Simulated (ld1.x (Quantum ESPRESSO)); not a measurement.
**U (Z = 92) PAW: all-electron and pseudo phase curves**

```
Element                 : U (Z = 92)
Generator               : ld1.x (Quantum ESPRESSO) 7.5
Type                    : PAW
Functional              : PBEsol
Relativity              : scalar-relativistic
Frozen core             : [Xe] 4f14 5d10
Valence charge          : 14
Reference configuration : 5f3 6s2 6p6 6d1 7s2 7p0
Partial waves           : 6s (bound): rcut 1.85, rcutus 2.40 bohr; 7s (bound): rcut 1.85, rcutus 2.40 bohr; 6p (bound): rcut 2.55, rcutus 3.25 bohr; 7p (bound, empty): rcut 2.55, rcutus 3.25 bohr; 6d (bound): rcut 3.20, rcutus 3.90 bohr; 6d channel at 0.15 Ry: rcut 3.20, rcutus 3.90 bohr; 5f (bound): rcut 1.10, rcutus 1.25 bohr; 5f channel at 1.05 Ry: rcut 1.10, rcutus 1.25 bohr
Local potential         : all-electron potential smoothed inside 3.35 bohr (lloc = -1)
Core correction         : a·sin(br)/r model core, default radius (ld1.x builds one for every PAW set, though the input has nlcc=.false.)
Augmentation charge     : PSQ, radius 0.80 bohr
```

The phase is arctan(r·u′/u) with u = r·R(r), unwrapped; energies in Ry, scanned from -6 to 5 Ry. A pole is an energy at which the radial function vanishes at the test radius. The pseudo phase is shifted by a multiple of π to meet the all-electron one at the reference energy, and phase errors are pseudo minus all-electron; the curves can meet again beyond the range given. Levels narrower than the energy grid can be missing from the lists of poles.

```csv
channel,radius (bohr),reference energy (Ry),"poles, all-electron","poles, pseudo",unbroken range about the reference energy with phases within 0.05 rad,phase error 1 Ry above the reference energy (rad)
s,4.25,-0.31,"0.32, 3.79","0.32, 3.56",below 1.6,-0.001
p,4.25,-0.08,"-1.69, 1.19, 4.99","-1.69, 1.03, 3.15",below 1.2,-0.028
d,4.25,-0.17,"0.07, 2.64","0.07, 2.54",below 3.3,-0.002
f,4.25,-0.25,"-0.23, 1.80, 4.89","-0.23, 1.80",below 2.9,+0.001
```

Phases in the s channel:

```tsv
E (Ry)	all-electron	pseudo
-6.00	1.470	1.470
-5.74	1.468	1.468
-5.48	1.465	1.465
-5.22	1.462	1.462
-4.96	1.459	1.459
-4.70	1.456	1.456
-4.44	1.452	1.452
-4.18	1.448	1.448
-3.92	1.443	1.443
-3.66	1.436	1.436
-3.40	1.435	1.435
-3.14	1.426	1.426
-2.88	1.418	1.418
-2.62	1.409	1.409
-2.36	1.397	1.397
-2.10	1.383	1.383
-1.84	1.364	1.364
-1.58	1.339	1.339
-1.32	1.301	1.301
-1.06	1.238	1.238
-0.80	1.104	1.104
-0.54	0.643	0.642
-0.28	-0.882	-0.882
-0.02	-1.391	-1.391
0.24	-1.541	-1.542
0.50	-1.623	-1.623
0.76	-1.687	-1.689
1.02	-1.758	-1.761
1.28	-1.863	-1.872
1.54	-2.089	-2.123
1.80	-2.881	-3.061
2.06	-4.062	-4.153
2.32	-4.405	-4.443
2.58	-4.532	-4.556
2.84	-4.599	-4.618
3.10	-4.642	-4.659
3.36	-4.673	-4.691
3.62	-4.698	-4.718
3.88	-4.720	-4.744
4.14	-4.741	-4.773
4.40	-4.762	-4.808
4.66	-4.785	-4.862
4.92	-4.813	-4.970
```

Run time: the calculation behind this took 3.7 s of wall time on one thread (processor not recorded).
